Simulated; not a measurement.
The numbers below are computed, except where a source is named.
Valence configurations of Fm2+ (all share [Rn]). Level of theory: scalar-relativistic Kohn-Sham, BLYP, spin-polarised, spherical densities, finite nucleus; open shells are filled with parallel spins first (spin-orbit coupling, left out, can overturn this in heavy ions); Fermi nuclear charge, rms radius 5.89 fm (estimated from 0.836 A^(1/3) + 0.57 fm) (a radial shooting solver on a logarithmic mesh with Libxc functionals). Energies are relative to 5f12; eigenvalues in eV for spin up.

| valence | E (eV) | moment (Bohr magnetons) | e(5f) | e(6d) | e(7p) | e(7s) |
|---|---|---|---|---|---|---|
| 5f12 | 0.000 | 2 | -20.071 | - | - | - |
| 5f11.5 6d0.5 | 3.159 | 3 | -22.470 | -14.128 | - | - |
| 5f11 7s1 | 4.773 | 4 | -26.484 | - | - | -18.022 |
| 5f11.5 7p0.5 | 4.911 | 3 | -24.044 | - | -11.563 | - |
| 5f11 6d1 | 6.903 | 4 | -24.902 | -14.976 | - | - |
| 5f11 7p1 | 11.115 | 4 | -28.129 | - | -12.591 | - |
| 5f10 7s2 | 14.387 | 4 | -33.432 | - | - | -19.413 |
| 5f10 6d2 | 16.247 | 6 | -29.849 | -16.580 | - | - |
| 5f10 7s1 7p1 | 20.629 | 6 | -34.991 | - | -13.659 | -20.784 |

NIST lists [Rn] 5f12 as the ground configuration; this level of theory agrees among the configurations tried. The energies are those of spherical high-spin densities, not of single terms.

Time and hardware: 9 timed runs behind this took 0.45 to 0.48 s of wall time each (median 0.47 s), on one thread (processor not recorded).
